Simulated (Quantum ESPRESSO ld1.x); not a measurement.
Ag3+, 44 electrons, occupied as [Ar] 3d10 4s1 4p6 4d8 5s1 (not the ground configuration). Method: scalar-relativistic Kohn-Sham, LDA (Slater exchange, VWN5 correlation), spin-unpolarised, spherical densities, point nucleus; computed with ld1.x of Quantum ESPRESSO 7.5.

Unscreened Slater integrals over Kohn-Sham orbitals (cm^-1).

F0(5s,5s): 87863
F0(5s,4d): 105610
G2(5s,4d): 16640
F0(5s,4p): 108930
G1(5s,4p): 8261.2
F0(5s,4s): 109990
G0(5s,4s): 5575.4
F0(5s,3d): 118140
G2(5s,3d): 3114.7
F0(4d,4d): 165080
F2(4d,4d): 83142
F4(4d,4d): 54772
F0(4d,4p): 181120
F2(4d,4p): 90660
G1(4d,4p): 114720
G3(4d,4p): 70509
F0(4d,4s): 186640
G2(4d,4s): 85524
F0(4d,3d): 222050
F2(4d,3d): 45529
F4(4d,3d): 20371
G0(4d,3d): 14557
G2(4d,3d): 16912
G4(4d,3d): 12879
F0(4p,4p): 202890
F2(4p,4p): 106430
F0(4p,4s): 210750
G1(4p,4s): 143140
F0(4p,3d): 262610
F2(4p,3d): 63323
G1(4p,3d): 20234
G3(4p,3d): 19771
F0(4s,4s): 219740
F0(4s,3d): 280100
G2(4s,3d): 23157
F0(3d,3d): 577160
F2(3d,3d): 287190
F4(3d,3d): 183120

Derived for the open shells (J is the average intra-shell exchange parameter used in DFT+U). 4d: Racah B = F2/49 - 5 F4/441 = 1076 cm^-1, C = 35 F4/441 = 4347 cm^-1, C/B = 4.04, F4/F2 = 0.659, J = (F2 + F4)/14 = 9851 cm^-1.

The calculation behind this took 0.65 s (wall time) on one thread (processor not recorded).
